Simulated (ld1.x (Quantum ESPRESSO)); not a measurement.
## Pseudopotential generation for Gd (Z = 64): PAW, PBE, fully relativistic.

```
Element                 : gadolinium
Generator               : ld1.x (Quantum ESPRESSO) 7.5
Type                    : PAW
Functional              : PBE
Relativity              : fully relativistic
Frozen core             : [Kr] 4d10
Valence charge          : 18
Reference configuration : 4f7 5s2 5p6 5d1 6s1.5 6p0.5
Partial waves           : 5s (bound): rcut 1.70, rcutus 1.75 bohr; 6s (bound): rcut 1.70, rcutus 1.75 bohr; 5p (bound): rcut 2.60, rcutus 2.75 bohr; 6p (bound): rcut 2.60, rcutus 2.75 bohr; 5d (bound): rcut 1.95, rcutus 2.70 bohr; 5d channel at 1.4 Ry: rcut 1.95, rcutus 2.70 bohr; 4f (bound): rcut 0.70, rcutus 0.90 bohr; 4f channel at 1.35 Ry: rcut 0.70, rcutus 0.90 bohr
Local potential         : all-electron potential smoothed inside 2.72 bohr (lloc = -1)
Core correction         : Bessel-smoothed model core, default radius (core density twice the valence density)
Augmentation charge     : BESSEL, radius 0.55 bohr
```

Open shells are filled in proportion to 2j + 1 (rel_dist='average').

What the tests gave:

| Item | Value |
| --- | --- |
| Configuration tests | test run stopped at test 1 of 7 (negative rho) |

The ghost test of this file was not conclusive.

Generation and tests took about 3.2 s on one core of a shared server CPU.
